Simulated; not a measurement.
Reaction (isomerisation): `O/C=N/BF` → `FC1NBO1`

Computed with an electronic-structure code on PBE0-D4/def2-TZVP structures; ΔE is electronic, products minus reactants. CCSD(T)/CBS is the MP2 limit (def2-TZVPP, def2-QZVPP) plus CCSD(T) − MP2 in def2-TZVPP, frozen cores. Functionals use def2-TZVPP. B3LYP here is the variant with VWN-RPA as its local correlation; programs differ in this. One conformer a species, not always the lowest.

`O/C=N/BF`:

```xyz
8

O    -1.973   -0.568    0.561
C    -0.937    0.253    0.368
N     0.163   -0.096   -0.089
B     1.483    0.142   -0.438
F     1.799    0.419   -1.705
H    -1.704   -1.454    0.280
H    -1.201    1.270    0.666
H     2.371    0.035    0.357
```

`FC1NBO1`:

Cartesian coordinates in Å:
```
F 1.808 -0.798 0.032
C 0.624 -0.306 0.456
N 0.095 0.757 -0.341
B -1.024 -0.089 -0.522
O -0.448 -1.176 0.147
H 0.706 -0.121 1.531
H 0.343 1.727 -0.304
H -2.104 0.005 -1.001
```

| level | ΔE (kcal/mol) | difference from CCSD(T)/CBS |
| --- | --- | --- |
| LDA (SPW92) | 14.7 | -3.2 |
| PBE-D4 | 19.5 | 1.6 |
| B97M-V | 19.7 | 1.8 |
| PBE-QIDH | 15.8 | -2.1 |
| B3LYP | 23.2 | 5.3 |
| CAM-B3LYP | 20.1 | 2.2 |
| LC-ωPBE | 13.8 | -4.1 |
| HF/def2-QZVPP | 21.0 | 3.1 |
| MP2/def2-QZVPP | 18.3 | 0.4 |
| HF/CBS(def2) | 21.0 | 3.1 |
| CCSD(T)/CBS | 17.9 | 0 |

Largest T1 diagnostic among the species: 0.015.

At CCSD(T), def2-SVP lies +0.8 kcal/mol from the extrapolated value and def2-TZVPP +0.3 kcal/mol. Leaving LDA and LC-ωPBE aside and taking each functional with its dispersion term where it has one, the values, not all of them listed here, spread over 9.6 kcal/mol, from PBE-QIDH to BLYP-D4. LDA lies −5.0 kcal/mol from PBE without D4.

CCSD(T)/CBS has its own doubt, a few kJ/mol and more with outer-core shells, so smaller differences from it don't rank the levels.

Wall times of runs on species here (8 atoms): BLYP-D4/def2-TZVPP single point (2 runs), 1.6 to 3.8 s each; PBE-D4/def2-TZVPP single point (2 runs), 1.9 to 4.3 s each; CCSD(T)/def2-SVP single point (2 runs), 3.3 to 4.9 s each; B97M-V/def2-TZVPP single point (2 runs), 7.5 to 11 s each; PBE0-D4/def2-TZVP relaxation (2 runs), 30 to 43 s each; PBE0-D4/def2-TZVP vibrational analysis (2 runs), 85 s to 2.2 min each. They ran on 2 threads of Arm Neoverse V2 or Intel Xeon Platinum 8259CL. The hosts were shared, and the program was a development build.
